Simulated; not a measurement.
Polarisabilities and homonuclear dispersion coefficients (atomic units). Code: a radial shooting solver on a logarithmic mesh with Libxc functionals. Model: non-relativistic Kohn-Sham, LB94 model potential, spin-polarised, spherical densities, point nucleus; open shells are filled with parallel spins first (spin-orbit coupling, left out, can overturn this in heavy ions). Response by self-consistent Sternheimer equations with the Hartree and adiabatic LDA kernel. For heavy and open-shell atoms this level of theory can miss by tens of per cent. "Uncoupled" leaves out the induced potential. Quadrupole and octupole values are given only where no p, d or f shell is open. The Sternheimer factor gamma scales a distant field gradient at the nucleus by 1 - gamma.

species,configuration,alpha1 (bohr^3),"alpha1, uncoupled",alpha2 (bohr^5),alpha3 (bohr^7),C6,C8,Sternheimer gamma,recommended alpha1
Zn,[Ar] 3d10 4s2,29.96,52.89,208.3,2647,193.6,7679,-8.65,38.67 +/- 0.3
Mg+,[Ne] 3s1,27.36,31.78,139.3,1368,106.1,3475,-2.10,-
Ga+,[Ar] 3d10 4s2,15.24,26.92,61.98,464.1,71.72,1748,-6.82,-
Sc,[Ar] 3d1 4s2,98.65,181.7,-,-,1104,-,-,97 +/- 10
Pd3+,[Kr] 4d7,4.222,6.251,-,-,19.28,-,-,-

Recommended values: Schwerdtfeger and Nagle, table of static dipole polarisabilities (2023 update), measured or computed.

Beside tabulated values, note that relativity, absent from the non-relativistic runs, is large for the heavy elements.

Cost: 5 timed runs behind this needed 0.35 to 1.1 s of wall time each (median 0.74 s), on one thread (processor not recorded).
